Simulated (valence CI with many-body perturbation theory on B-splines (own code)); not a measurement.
# Lv CII: electric-dipole lines

Level of theory: relativistic CI+MBPT: five valence electrons over a frozen Dirac-Fock core [Ne], radial functions for each j: 9 s, 9 p, 8 d, 6 f, 3 g, 1 h, with the one-electron correlation potential Σ1 (screened to all orders), the two-electron term Σ2, the three-electron term Σ3, Breit, model QED; selected single and double excitations, second order for the rest (own B-spline code, finite nucleus).

The last digits are not significant, and no measured levels were compared; by estimate large intervals hold to a few tenths of a per cent, small ones and those within an open d or f shell to about a per cent. Among the levels kept, up to 630 cm⁻¹ of a level comes from second order outside the variational space, and about a tenth of that is noise between levels of different J, which matters for small intervals. The start configuration was taken from a lighter ion of the sequence.

Lines 151 to 200 of 223 in falling wavelength, among levels below 5330.6 eV, chosen from the strongest by gf and those to the six lowest levels. Wavelengths and rates use the calculated energies. Electric multipoles are in the length gauge, E1 and E2 with the static RPA response of the core. Weak lines are less certain than strong ones. Lines between different terms over intervals too small for the method are left out, as are lines whose strength nearly cancels. The highest levels of a list are the least certain.

Levels are named by their leading jj configuration (3d3/2^4 stands for four electrons in 3d with j = 3/2), which in mixed levels can hold well under half, so a name can repeat and another be missing. Letters in brackets count levels of one name in rising energy.

```
λ vac (nm)                               Upper                       Lower   A (s⁻¹)  log gf  Branch %
     1.112  (3s^2 3p1/2 3d3/2 3d5/2) J=3/2 [a]  (3s 3p1/2^2 3p3/2^2) J=3/2  3.34e+11   -1.61       3.2
     1.103  (3s^2 3p1/2 3p3/2 3d5/2) J=3/2 [b]  (3s^2 3p1/2 3p3/2^2) J=3/2  5.38e+09   -3.41       0.1
     1.100      (3s^2 3p1/2 3p3/2 3d5/2) J=1/2  (3s^2 3p1/2 3p3/2^2) J=3/2  5.01e+11   -1.74       8.3
     1.096          (3s 3p1/2^2 3d3/2^2) J=3/2  (3s^2 3p1/2 3p3/2^2) J=1/2  5.30e+08   -4.42       0.2
     1.095  (3s 3p1/2^2 3p3/2 3d5/2) J=5/2 [b]  (3s 3p1/2^2 3p3/2^2) J=5/2  1.71e+11   -1.73       0.8
     1.088  (3s 3p1/2^2 3p3/2 3d5/2) J=3/2 [b]  (3s 3p1/2^2 3p3/2^2) J=5/2  1.98e+11   -1.85       0.3
     1.088  (3s^2 3p1/2 3d3/2 3d5/2) J=7/2 [a]  (3s 3p1/2^2 3p3/2^2) J=5/2  5.66e+10   -2.09       0.7
     1.068          (3s 3p1/2^2 3d3/2^2) J=3/2  (3s^2 3p1/2 3p3/2^2) J=5/2  1.91e+08   -4.88       0.1
     1.053          (3s 3p1/2^2 3d3/2^2) J=3/2  (3s^2 3p1/2 3p3/2^2) J=3/2  1.77e+07   -5.93       0.0
     1.050          (3s 3p1/2^2 3d3/2^2) J=5/2  (3s^2 3p1/2 3p3/2^2) J=5/2  1.02e+08   -5.00       0.0
     1.040          (3s 3p1/2^2 3d3/2^2) J=1/2  (3s^2 3p1/2 3p3/2^2) J=1/2  9.52e+07   -5.51       0.0
     1.036          (3s 3p1/2^2 3d3/2^2) J=5/2  (3s^2 3p1/2 3p3/2^2) J=3/2  8.30e+08   -4.10       0.1
     1.002          (3s 3p1/2^2 3d3/2^2) J=1/2  (3s^2 3p1/2 3p3/2^2) J=3/2  1.05e+08   -5.50       0.0
    0.4832          (3s^2 3p1/2 3p3/2^2) J=3/2  (3s^2 3p1/2^2 3d5/2) J=5/2  2.49e+07   -6.46       0.0
    0.4803          (3s^2 3p1/2 3p3/2^2) J=5/2  (3s^2 3p1/2^2 3d5/2) J=5/2  4.73e+09   -4.01       1.8
    0.3840          (3s^2 3p1/2 3p3/2^2) J=3/2  (3s^2 3p1/2^2 3d3/2) J=3/2  2.81e+08   -5.61       0.1
    0.3822          (3s^2 3p1/2 3p3/2^2) J=5/2  (3s^2 3p1/2^2 3d3/2) J=3/2  1.27e+11   -2.78      47.8
    0.3787          (3s^2 3p1/2 3p3/2^2) J=1/2  (3s^2 3p1/2^2 3d3/2) J=3/2  1.67e+10   -4.15       6.5
    0.3739  (3s 3p1/2^2 3p3/2 3d3/2) J=5/2 [a]  (3s^2 3p1/2^2 3d5/2) J=5/2  2.30e+09   -4.54       0.2
    0.3736  (3s 3p1/2^2 3p3/2 3d3/2) J=3/2 [a]  (3s^2 3p1/2^2 3d5/2) J=5/2  2.55e+09   -4.67       0.0
    0.3717      (3s 3p1/2^2 3p3/2 3d3/2) J=7/2  (3s^2 3p1/2^2 3d5/2) J=5/2  3.24e+11   -2.27      63.3
    0.3685  (3s 3p1/2^2 3p3/2 3d3/2) J=3/2 [b]  (3s^2 3p1/2^2 3d5/2) J=5/2  3.77e+10   -3.51       0.1
    0.3678  (3s 3p1/2^2 3p3/2 3d3/2) J=5/2 [b]  (3s^2 3p1/2^2 3d5/2) J=5/2  4.08e+10   -3.30       0.1
    0.3627          (3s^2 3p1/2 3d3/2^2) J=5/2  (3s^2 3p1/2^2 3d5/2) J=5/2  1.06e+10   -3.90       0.0
    0.3531          (3s^2 3p1/2 3d3/2^2) J=3/2  (3s^2 3p1/2^2 3d5/2) J=5/2  2.97e+10   -3.65       0.0
    0.3116  (3s 3p1/2^2 3p3/2 3d3/2) J=5/2 [a]  (3s^2 3p1/2^2 3d3/2) J=3/2  8.64e+11   -2.12      84.2
    0.3114  (3s 3p1/2^2 3p3/2 3d3/2) J=3/2 [a]  (3s^2 3p1/2^2 3d3/2) J=3/2  6.85e+12   -1.40      97.8
    0.3113  (3s 3p1/2^2 3p3/2 3d5/2) J=5/2 [a]  (3s^2 3p1/2^2 3d5/2) J=5/2  2.29e+13   -0.70      87.7
    0.3110          (3s 3p1/2^2 3p3/2^2) J=5/2  (3s^2 3p1/2^2 3p3/2) J=3/2  3.18e+13   -0.56      99.8
    0.3109  (3s 3p1/2^2 3p3/2 3d3/2) J=1/2 [a]  (3s^2 3p1/2^2 3d3/2) J=3/2  1.00e+12   -2.54      89.7
    0.3103  (3s 3p1/2^2 3p3/2 3d5/2) J=7/2 [a]  (3s^2 3p1/2^2 3d5/2) J=5/2  2.32e+12   -1.57      30.9
    0.3095  (3s 3p1/2^2 3p3/2 3d5/2) J=3/2 [a]  (3s^2 3p1/2^2 3d5/2) J=5/2  1.65e+13   -1.02      80.5
    0.3086  (3s 3p1/2^2 3p3/2 3d5/2) J=7/2 [b]  (3s^2 3p1/2^2 3d5/2) J=5/2  9.04e+13    0.01      97.4
    0.3079  (3s 3p1/2^2 3p3/2 3d3/2) J=3/2 [b]  (3s^2 3p1/2^2 3d3/2) J=3/2  4.81e+13   -0.56      99.4
    0.3078          (3s 3p1/2^2 3p3/2^2) J=3/2  (3s^2 3p1/2^2 3p3/2) J=3/2  5.32e+13   -0.52      99.6
    0.3074  (3s 3p1/2^2 3p3/2 3d3/2) J=5/2 [b]  (3s^2 3p1/2^2 3d3/2) J=3/2  4.93e+13   -0.38      99.6
    0.3069          (3s 3p1/2^2 3p3/2^2) J=1/2  (3s^2 3p1/2^2 3p3/2) J=3/2  5.15e+13   -0.84      99.8
    0.3068  (3s 3p1/2^2 3p3/2 3d5/2) J=5/2 [b]  (3s^2 3p1/2^2 3d5/2) J=5/2  1.62e+13   -0.86      71.9
    0.3064  (3s^2 3p1/2 3p3/2 3d3/2) J=5/2 [a]  (3s^2 3p1/2^2 3p3/2) J=3/2  9.91e+10   -3.08      37.7
    0.3063  (3s 3p1/2^2 3p3/2 3d5/2) J=3/2 [b]  (3s^2 3p1/2^2 3d5/2) J=5/2  5.96e+13   -0.47      92.9
    0.3063  (3s^2 3p1/2 3d3/2 3d5/2) J=7/2 [a]  (3s^2 3p1/2^2 3d5/2) J=5/2  3.69e+12   -1.38      45.1
    0.3061  (3s 3p1/2^2 3p3/2 3d3/2) J=1/2 [b]  (3s^2 3p1/2^2 3d3/2) J=3/2  1.08e+14   -0.52      99.7
    0.3056  (3s^2 3p1/2 3p3/2 3d3/2) J=1/2 [a]  (3s^2 3p1/2^2 3p3/2) J=3/2  1.10e+12   -2.51      80.3
    0.3056  (3s^2 3p1/2 3p3/2 3d3/2) J=3/2 [a]  (3s^2 3p1/2^2 3p3/2) J=3/2  3.04e+13   -0.77      99.3
    0.3055  (3s^2 3p1/2 3d3/2 3d5/2) J=5/2 [a]  (3s^2 3p1/2^2 3d5/2) J=5/2  2.26e+13   -0.72      81.0
    0.3050  (3s^2 3p1/2 3d3/2 3d5/2) J=3/2 [a]  (3s^2 3p1/2^2 3d5/2) J=5/2  5.20e+12   -1.54      50.3
    0.3038          (3s^2 3p1/2 3d3/2^2) J=5/2  (3s^2 3p1/2^2 3d3/2) J=3/2  3.01e+14    0.40     100.0
    0.3001  (3s^2 3p1/2 3p3/2 3d3/2) J=5/2 [b]  (3s^2 3p1/2^2 3p3/2) J=3/2  2.91e+14    0.37     100.0
    0.2988  (3s^2 3p1/2 3d3/2 3d5/2) J=5/2 [b]  (3s^2 3p1/2^2 3d5/2) J=5/2  4.96e+14    0.60      99.1
    0.2986  (3s^2 3p1/2 3d3/2 3d5/2) J=7/2 [b]  (3s^2 3p1/2^2 3d5/2) J=5/2  4.34e+14    0.67      99.0
```

Cost: the run behind this took 2.7 min (wall time) on one thread of Arm Neoverse V1. The host was shared with other jobs, which can slow a run.
